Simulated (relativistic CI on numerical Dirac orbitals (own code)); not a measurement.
## Radial parameters of Lr VI

Computed by Dirac-Coulomb-Breit CI, separate exchange-only KLI orbitals for each configuration, QED by a radiative potential, valence Slater integrals scaled by 0.85, P86 correlation energy added to each configuration (own radial code, finite nucleus).

Slater integrals F^k, G^k are unscaled and averaged over j, outside the closed core [Xe] 4f14; ζ comes from projecting the Hamiltonian with its Breit term on Σ l·s of the shell.

- 5d¹⁰5f¹²6s²6p⁶: F^2(5f,5f) = 107760, F^4(5f,5f) = 71060, F^6(5f,5f) = 52452, ζ(5f) = 6191 cm⁻¹; <r>(5f) = 0.9301, <r^2>(5f) = 1.022 (bohr units).
- 5d¹⁰5f¹⁴6s²6p⁴: F^2(6p,6p) = 75906, ζ(6p) = 113020 cm⁻¹; <r>(6p) = 1.411, <r^2>(6p) = 2.234 (bohr units).
- 5d¹⁰5f¹³6s²6p⁵: ζ(5f) = 5909.9, F^2(5f,6p) = 69910, G^2(5f,6p) = 41969, G^4(5f,6p) = 31786, ζ(6p) = 115490 cm⁻¹; <r>(5f) = 0.9422, <r^2>(5f) = 1.051, <r>(6p) = 1.401, <r^2>(6p) = 2.203 (bohr units).

Averages of the first 10 configurations, taken without configuration mixing, which lowers the lowest level and can move excited configurations by several eV; other configurations of the list can lie among them:

| Configuration | Parity | States | Average energy above the lowest level (eV) |
| --- | --- | --- | --- |
| 5d¹⁰5f¹²6s²6p⁶ | even | 91 | 3.3 |
| 5d¹⁰5f¹⁴6s²6p⁴ | even | 15 | 40.0 |
| 5d¹⁰5f¹³6s²6p⁵ | even | 84 | 20.9 |
| 5d¹⁰5f¹²6s²6p⁵6d | odd | 5460 | 44.2 |
| 5d¹⁰5f¹¹6s²6p⁶6d | odd | 3640 | 28.7 |
| 5d¹⁰5f¹¹6s²6p⁶7s | odd | 728 | 33.4 |
| 5d¹⁰5f¹²6s²6p⁵6f | even | 7644 | 70.4 |
| 5d¹⁰5f¹¹6s²6p⁶7p | even | 2184 | 44.4 |
| 5d¹⁰5f¹³6s²6p⁴6d | odd | 2100 | 61.2 |
| 5d¹⁰5f¹¹6s²6p⁶8s | odd | 728 | 56.6 |

Run time: the run behind this took 3.8 s of wall time on one thread (processor not recorded).
